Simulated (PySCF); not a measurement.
Isomers of C6H13FOSi, one GFN2-xTB conformer each. Single-point energies are computed at PBE0/pcSseg-1 (PySCF, gas phase, no added dispersion term), electronic only.

| SMILES | GFN2-xTB relative energy (kcal/mol) |
| --- | --- |
| CO[Si@@H]1CC[C@@H]1[C@@H](C)F | 0.0 |
| C[SiH2]OC/C(C)=C\CF | 2.0 |
| CC/C(=C/[SiH2]CF)OC | 39.9 |
| C[SiH2][C@H](CF)OC1CC1 | 40.4 |

Conformers: `[CH3:1][O:2][Si@@H:3]1[CH2:4][CH2:5][C@@H:6]1[C@@H:7]([CH3:8])[F:9]` with C1–O2–Si3–C4 171°, C5–C6–C7–C8 78°, O2–Si3–C4–C5 -126°, Si3–C4–C5–C6 11°, C4–C5–C6–C7 106°, O2–Si3–C6–C5 114°; `[CH3:1][SiH2:2][O:3][CH2:4]/[C:5]([CH3:6])=[CH:7]\[CH2:8][F:9]` with C1–Si2–O3–C4 -178°, Si2–O3–C4–C5 -176°, O3–C4–C5–C6 47°, C5–C7–C8–F9 -56°; `[CH3:1][CH2:2]/[C:3](=[CH:4]/[SiH2:5][CH2:6][F:7])[O:8][CH3:9]` with C1–C2–C3–C4 -6°, C3–C4–Si5–C6 173°, C4–Si5–C6–F7 57°, C2–C3–O8–C9 14°; `[CH3:1][SiH2:2][C@H:3]([CH2:4][F:5])[O:6][CH:7]1[CH2:8][CH2:9]1` with C1–Si2–C3–C4 -173°, Si2–C3–C4–F5 168°, Si2–C3–O6–C7 -155°, C3–O6–C7–C8 80°.

Q: What does PBE0/pcSseg-1 give for the same structures?

A: 
| SMILES | PBE0/pcSseg-1 E (Eh) | PBE0/pcSseg-1 (kcal/mol) | GFN2-xTB (kcal/mol) | point group |
| --- | --- | --- | --- | --- |
| CO[Si@@H]1CC[C@@H]1[C@@H](C)F | -700.39714 | 0.0 | 0.0 | C1 |
| C[SiH2]OC/C(C)=C\CF | -700.38709 | 6.3 | 2.0 | C1 |
| CC/C(=C/[SiH2]CF)OC | -700.34123 | 35.1 | 39.9 | C1 |
| C[SiH2][C@H](CF)OC1CC1 | -700.33558 | 38.6 | 40.4 | C1 |

Both levels put the same isomer lowest; measured from each level's own lowest isomer, the values differ by up to 4.8 kcal/mol (CC/C(=C/[SiH2]CF)OC: 39.9 against 35.1). As drawn, the lowest has a four-membered ring and an Si–O bond, which the highest lacks; the highest has a three-membered ring, which the lowest lacks.

Q: Which frontier levels, dipoles and rotational constants go with these structures?

A: 
| SMILES | HOMO (eV, PBE0/pcSseg-1) | LUMO (eV) | dipole (D) | A, B, C (MHz) |
| --- | --- | --- | --- | --- |
| CO[Si@@H]1CC[C@@H]1[C@@H](C)F | -7.35 | 0.85 | 0.56 | 1706, 1181, 771.1 |
| C[SiH2]OC/C(C)=C\CF | -7.34 | -0.16 | 1.34 | 2363, 597.9, 515.2 |
| CC/C(=C/[SiH2]CF)OC | -6.53 | 0.24 | 4.01 | 1954, 685.2, 524.5 |
| C[SiH2][C@H](CF)OC1CC1 | -7.27 | 0.93 | 1.30 | 1381, 1074, 671.3 |

Cost: 4 timed runs behind this (PBE0/pcSseg-1 NMR shielding; inputs of 22 atoms) took 88 to 89 s of wall time each, on one thread of Arm Neoverse N1. The hosts were shared with other jobs, which can slow a run.
